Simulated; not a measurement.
Geometry (Å), basis def2-TZVPD:
```xyz
3

Se    -0.21568     0.07062     0.20484
H     -1.33019     0.14921    -0.80206
O      1.08293    -0.31881    -0.77032
```

Output of a run of the program:

```
WARN dft: RAYON_NUM_THREADS=1 ignored (pool sized by the plan → 1); use --threads N
Functional definition: HSE06
integrals: 0.04 GiB planned
688 factors; their error is unknown
integrals: 0.07 GiB planned
59 factors; integrals over basis functions are off by at most 9.3e-5 eV
mean field: 0.46 GiB planned
mean field evaluation 1: about -67394.9035 eV, gradient 4.3e1 eV
mean field evaluation 2: about -67273.5981 eV, gradient 1.3e2 eV
mean field evaluation 4: about -67401.6360 eV, gradient 7.3e0 eV
mean field evaluation 8: about -67401.9075 eV, gradient 8.7e-2 eV
mean field evaluation 16: about -67402.2016 eV, gradient 1.8e-4 eV
mean field -67402.20155156 eV, -2476.9852201666 hartree, gradient 2.9e-5 eV, S^2 0.757275; 0 other end points of the search recorded, 0 dependent functions left out
the calculation of the forces begins
reference -67402.20159894 eV, -2476.9852219080 hartree; 22, 21 occupied and 84, 85 virtual orbitals, 688 factors
Total energy: -67402.20159894 eV, -2476.9852219080 hartree
Atom 0 at    -0.215685     0.070625     0.204842 Å, force     0.339856    -0.119051    -0.378793 eV/Å
Atom 1 at    -1.330187     0.149211    -0.802062 Å, force     0.093355    -0.008885     0.067736 eV/Å
Atom 2 at     1.082934    -0.318806    -0.770323 Å, force    -0.433211     0.127936     0.311057 eV/Å
Dipole moment:    -0.492111     0.126928     0.220619 e Å
```

### Question
Write an input that produces this run.

### Answer
Several could match; the one computed here: 
Input:
```yaml
crystal:
  periodic: [false, false, false]
  atoms:
    - {symbol: Se, position_ang: [-0.21568477, 0.07062466, 0.20484246]}
    - {symbol: H, position_ang: [-1.33018741, 0.14921132, -0.80206186]}
    - {symbol: O, position_ang: [1.08293369, -0.31880620, -0.77032271]}
basis:
  gaussian:
    orbitals: def2-TZVPD
hamiltonian:
  xc: {name: HSE06}
magnetization: {spin_polarized: true, initial_magnetization: 1}
output: {forces: true}
```
